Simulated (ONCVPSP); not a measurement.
## Before and after: ONCV potential for Np

Np, optimised norm-conserving Vanderbilt (ONCV), made with ONCVPSP 4.0.1 (PBEsol, scalar-relativistic). Core [Xe] 4f14 5d10, reference 5f4 6s2 6p6 6d1 7s1 (charge +1). Waves: 6s+7s: rc 2.35 bohr, ncon 4, nbas 7, qcut 4.4 1/bohr, 3 projectors, debl 1.5 Ha; 6p: rc 2.35 bohr, ncon 4, nbas 8, qcut 4.6 1/bohr, 2 projectors, debl 2.2 Ha; 6d: rc 3.20 bohr, ncon 4, nbas 8, qcut 6 1/bohr, 2 projectors, debl 2.9 Ha; 5f: rc 1.55 bohr, ncon 4, nbas 8, qcut 11.9 1/bohr, 1 projector. Local part: polynomial inside 1.35 bohr (lpopt 5, dvloc0 3 Ha). Core correction: Teter function fitted to the true core (icmod 2), fcfact 0.45.

All-electron outer shells of the reference configuration (PBEsol, scalar-relativistic, ld1.x):

```csv
shell,level (eV),outermost node (bohr),outermost maximum (bohr)
5d,-110.78,0.42,0.78
6s,-56.21,0.76,1.32
6p,-30.20,0.87,1.58
5f,-10.45,0.43,1.02
7s,-9.48,1.70,3.25
6d,-7.93,1.05,2.29
```

Change: local potential polynomial inside 1.35 bohr (lpopt 5, dvloc0 2.5 Ha).

Cutoffs: the cutoffs (Ha) at which the residual kinetic energy of the hardest occupied pseudo-wave falls to 1 and 0.1 mHa per electron; they do not see the model core or the augmentation charge, which bear on the density cutoff. Errors are all-electron minus pseudo energies relative to the spin-unpolarised reference configuration.

Problem. What does the change do?

Solution. The potential gets neither clearly harder nor softer (50 Ha and 56 Ha → 50 Ha and 56 Ha); the errors of the 4 common tests hardly move; the range in which the s phases agree widens (upper end 2.5 → at the end of the scan); neither file shows a bound ghost.

```tsv
quantity	base	changed
cutoff, loose	50 Ha	50 Ha
cutoff, tight	56 Ha	56 Ha
bound ghosts	none	none
GHOST(+) flags under 300 eV	s at 68.6 eV, p at 82.6 eV	s at 59.0 eV, p at 77.9 eV
error for 5f4 6s2 6p6 6d1 7s2, meV [ΔE -6.86 eV]	+3.3	+3.3
error for 5f4 6s2 6p6 6d1 7s0, meV [ΔE 12.24 eV]	-7.3	-7.3
error for 5f4 6s2 6p6 6d0 7s0, meV [ΔE 30.55 eV]	-19	-19
error for 5f4 6s2 6p6 6d1.5 7s1.5, meV [ΔE -5.81 eV]	+2.4	+2.4
s: phases at 2.39 bohr within 0.05 rad from the reference energy up to (Ha; the scan ends near 5)	2.5	to the end of the scan
p: phases at 2.39 bohr within 0.05 rad from the reference energy up to (Ha; the scan ends near 5)	2.8	2.6
d: phases at 3.24 bohr within 0.05 rad from the reference energy up to (Ha; the scan ends near 5)	3.8	3.8
f: phases at 1.57 bohr within 0.05 rad from the reference energy up to (Ha; the scan ends near 5)	2.6	2.7
rms error of d²Exc/dni dnj with the model core, mHa	1.15	1.15
```

The phases are scanned on a grid, which can step over a narrow ghost, so a range of agreement may be shorter than given.

Of two timed runs behind this, the shorter took 6.1 s of wall time and the longer 6.7 s, on one thread (processor not recorded).
